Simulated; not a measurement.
Starting geometry of a relaxation: S4Si, start arrangement: planar ring, atoms in the order S-S-Si-S-S.

```xyz
5

S      1.8150     0.0000     0.0000
S      0.5609     1.7262     0.0000
Si    -1.4684     1.0669     0.0000
S     -1.4684    -1.0669     0.0000
S      0.5609    -1.7262     0.0000
```
Charge 0, spin multiplicity 1.

Where does a relaxation with PBE0-D3(BJ)/def2-TZVP, restricted as run take it?

After 6 energy evaluations the energy has fallen by 3.19 kcal/mol and the network of the start is kept, and the end is planar, 5 bonds (4 S with 2 neighbours, 1 Si with 2 neighbours). The end point (C2v): first-order saddle, 182i cm⁻¹. The lowest imaginary mode moves mainly S1, S5, S4, S2. The symmetry of the start probably held the run here.
Followed downhill from there, the structure relaxes by a further 11.6 kcal/mol and now the bonds are those of the previous point: three-dimensional, 5 bonds (4 S with 2 neighbours, 1 Si with 2 neighbours) (now against before: S–S 2.00/2.10 against 2.08/2.11 Å; sorted bond angles differing by up to 9°; S–S–S–S torsions 55° against 0°). The end point (C2): minimum.

Final geometry:
Distances (Å): S1–S2 2.099, S1–S5 1.997, S2–Si3 2.136, Si3–S4 2.136, S4–S5 2.099; angles (°): S2–S1–S5 99.7, S1–S2–Si3 104.4, S2–Si3–S4 101.2, Si3–S4–S5 104.4, S1–S5–S4 99.7.

Another start of this set ends 20.3 kcal/mol lower at this level (planar, 5 bonds (1 S with 1 neighbour, 3 S with 2 neighbours, 1 Si with 3 neighbours); C2v). The multiplicity was held at 1; other spin states were not compared, and one may lie lower. Bonds are judged by distance (1.2 times the sum of covalent radii, 1.32 for bridging hydrogen, 1.5 where pieces are held stiffly; atoms across a flat four-ring of two O, N, S or halogen bridges, and doubly bridged s-block atoms, are not joined).
